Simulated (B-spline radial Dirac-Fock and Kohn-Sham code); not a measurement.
## Binding energies of No²⁷⁺ at several levels of theory

System: nobelium as No²⁷⁺ in the configuration [Xe] 4f14 5d7.

The density-functional columns are spherical, spin-unpolarised Dirac-Kohn-Sham results without Breit or QED terms: −ε is minus the orbital energy of the initial state and ΔSCF the difference of two total energies. The reference in the last column comes from Dirac-Fock energy differences between relaxed states, corrected for Breit and QED terms. All numbers are from a radial atomic solver, in eV; a selection of levels is shown. For the 1s level of heavy atoms much of the gap between ΔSCF and the reference is the Breit and QED part, -1065.8 eV here; for other levels the error of the functional can be larger.

```tsv
level	LDA −ε	LDA ΔSCF	Dirac-Fock
K	150100.7	151037.9	149960.7
L1	29796.3	29991.1	29992.5
L2	28918.8	29174.7	29017.5
L3	22439.7	22626.4	22612.1
M1	8300.0	8368.1	8442.3
M2	7885.8	7959.3	7997.3
M3	6351.4	6413.6	6468.5
M5	5407.6	5477.2	5502.6
N1	2752.1	2787.6	2841.7
N2	2557.1	2593.0	2633.9
N3	2132.2	2164.6	2207.5
N5	1749.2	1781.4	1807.7
N6	1344.8	1378.8	1380.6
N7	1323.4	1357.0	1359.9
O1	1150.7	1171.6	1184.6
O2	1066.0	1086.6	1091.2
O3	939.6	958.2	965.8
O4,5	797.3	815.0	813.2
```

Values without a named source are computed, but for edge energies of neutral atoms, which are taken from tables.
